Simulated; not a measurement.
Values are calculated unless marked as measured or tabulated.
W3+, 71 electrons, occupied as [Xe] 4f14 5d3 (the NIST ground configuration). Code: a radial shooting solver on a logarithmic mesh with Libxc functionals. Model: Dirac Kohn-Sham, LDA (Slater exchange, VWN5 correlation), spin-unpolarised, spherical densities, finite nucleus; open shells are shared between the two j in proportion to 2j + 1; Fermi nuclear charge, rms radius 5.3658 fm.

Normalised radial functions P(r) = r R(r) (large component), r in bohr:

```
   r/bohr * 5p1/2 (the largest magnitude, 1.06, reaches the edge; | marks zero)
 0.003583                             |*
 0.004856                             |*
 0.006581                             | *
  0.00892                             | *
  0.01199                             |  *
  0.01625                             |   *
  0.02203                             |     *
  0.02985                             |      *
  0.04046                             |      *
  0.05483                             |    *
  0.07431                             *
  0.09991                       *     |
   0.1354                   *         |
   0.1835                       *     |
   0.2487                             |    *
   0.3371                             |             *
   0.4568                             |        *
   0.6142                     *       |
   0.8323     *                       |
    1.128  *                          |
    1.529          *                  |
    2.072                     *       |
    2.808                           * |
    3.775                             *
    5.117                             *
    6.934                             *
    9.398                             *
```

5p1/2: eigenvalue -79.367 eV, 3 radial nodes at r = 0.0736, 0.218, 0.544 bohr, <r> = 1.17 bohr, 90 % of the charge inside 1.70 bohr.

Time and hardware: the run behind this took 0.25 s on one thread (processor not recorded).
